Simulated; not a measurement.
The gradient vanishes at this geometry of H6S2Si2 (drawn as [SiH3]SS[SiH3]) (point group C2h).

```xyz
10

Si     2.7443     0.0728     0.0000
S      0.7102    -0.7538     0.0000
S     -0.7102     0.7538     0.0000
Si    -2.7443    -0.0728     0.0000
H      3.0304    -1.4329     0.0000
H      2.1903     1.4883     0.0000
H      4.2242     0.4762     0.0000
H     -3.0304     1.4329     0.0000
H     -2.1903    -1.4883     0.0000
H     -4.2242    -0.4762     0.0000
```
Charge 0, spin multiplicity 1.

### Question
A frequency calculation with PBE/def2-TZVP, restricted as run follows. What does it show?

### Answer
Saddle of order 2, 1017i, 939i cm⁻¹. Harmonic wavenumbers (cm⁻¹): 1017i, 939i, 21, 75, 141, 259, 360, 379, 382, 455, 620, 695 (the lowest ones). The lowest imaginary mode moves mainly the six hydrogens, out of the plane of the flattened SiH3 groups. Stepping along it and relaxing lowers the energy by 110.4 kcal/mol: the bonds are kept (that point against this one: sorted bond angles differing by up to 62°; Si–S–S–Si torsions 97° against 180°), and the point group is then C2 (minimum).
